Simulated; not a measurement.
Isolated molecules relaxed with PBE0-D4/def2-TZVP; ΔE leaves out vibrations. CBS: MP2 limit from def2 TZ/QZ plus the TZ coupled-cluster correction, frozen cores. DFT in def2-TZVPP. HSE06 is defined as in plane-wave codes. For As outer-core shells are correlated without core-valence functions, which leaves a few kJ/mol of doubt a bond. Scalar relativity is left out up to krypton. One conformer a species, not always the lowest.

Reaction (ligand exchange at the Si–O bond): `CB(C)O[SiH3]` + `CO[AsH2]` → `CO[AsH][SiH3]` + `CB(C)O`

(1) Is it downhill or uphill in electronic energy at CCSD(T)/CBS, and by how much? (Best estimate.)

(2) What do these levels give: r2SCAN-D4, r2SCAN0-D4, CAM-B3LYP-D4, ωB97M-V, HSE06, HF/def2-SVP, MP2/def2-SVP, HF/def2-TZVPP, CCSD/def2-TZVPP, MP2/def2-QZVPP, SCS-MP2/def2-QZVPP, CCSD/CBS(def2)? (An estimate is asked.)

(3) What do rigid-rotor, harmonic-oscillator terms from PBE0-D4/def2-TZVP frequencies (298.15 K, 1 bar) make of the CCSD(T)/CBS value? (An estimate is asked.)

Largest T1 diagnostic among the species: 0.012.

Results:

(1) Computed: Uphill: ΔE = +65.3 kJ/mol.

(2) The program gave: r2SCAN-D4 60.7, r2SCAN0-D4 63.6, CAM-B3LYP-D4 72.7, ωB97M-V 66.8, HSE06 50.7, HF/def2-SVP 74.2, MP2/def2-SVP 60.6, HF/def2-TZVPP 88.3, CCSD/def2-TZVPP 69.8, MP2/def2-QZVPP 68.2, SCS-MP2/def2-QZVPP 73.4, CCSD/CBS(def2) 68.3 kJ/mol.

(3) The program gave: ΔZPE = +5.6 kJ/mol, ΔH = +71.8 kJ/mol, ΔS = 8 J/(mol·K), ΔG = +69.5 kJ/mol. Modes under 50 cm⁻¹ make the entropy rough.

From PBE to PBE0 (25 % exact exchange), in def2-TZVPP and without D4, ΔE moves by +7.6 kJ/mol. In def2-TZVPP, CCSD(T) changes the Hartree–Fock value by −21.5 kJ/mol (the triples alone add −3.0 kJ/mol) and MP2 changes it by −20.0 kJ/mol.

Wall times of runs on species here (8 to 14 atoms): PBE0-D4/def2-TZVPP single point (4 runs), 2.4 to 8 s each; B3LYP-D4/def2-TZVPP single point (4 runs), 3 to 11 s each; wB97M-V/def2-TZVPP single point (4 runs), 8 to 27 s each; PBE0-D4/def2-TZVP vibrational analysis (4 runs), 78 s to 13 min each. They ran on 2 to 4 threads (processor not recorded). The program was a development build.
